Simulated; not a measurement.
Molecule: C₂H₆, charge 1, multiplicity 2. It need not be the lowest isomer of its formula. 
Structure (B3LYP-D3(BJ)/def2-TZVP minimum search):
```xyz
8

C     -0.0006    -0.0015     0.9919
C      0.0006     0.0015    -0.9919
H      1.0753     0.0025     1.1337
H     -0.5423     0.9279     1.1342
H     -0.5349    -0.9357     1.1313
H      0.5349     0.9357    -1.1313
H     -1.0753    -0.0025    -1.1337
H      0.5423    -0.9279    -1.1342
```
Charge +1, spin multiplicity 2.

Parts of the frozen-core correlation energy in def2-TZVPPD (hartree). Frozen orbitals: 2; correlated occupied orbitals by spin: 7 and 6; virtual: 167 and 168. UHF or UKS for open shells. No spin-orbit coupling. No relativistic terms.

```tsv
term	value
reference (HF)	-78.88753
MP2 opposite-spin	?
MP2 same-spin	?
CCSD correlation	-0.35189
(T)	?
T1 diagnostic	0.009
largest doubles amplitude	0.028
<S^2> of the reference	0.760
```

Problem. What belongs in the gaps?

Solution. 
- MP2 opposite-spin, value: -0.25617
- MP2 same-spin, value: -0.05686
- (T), value: -0.01033
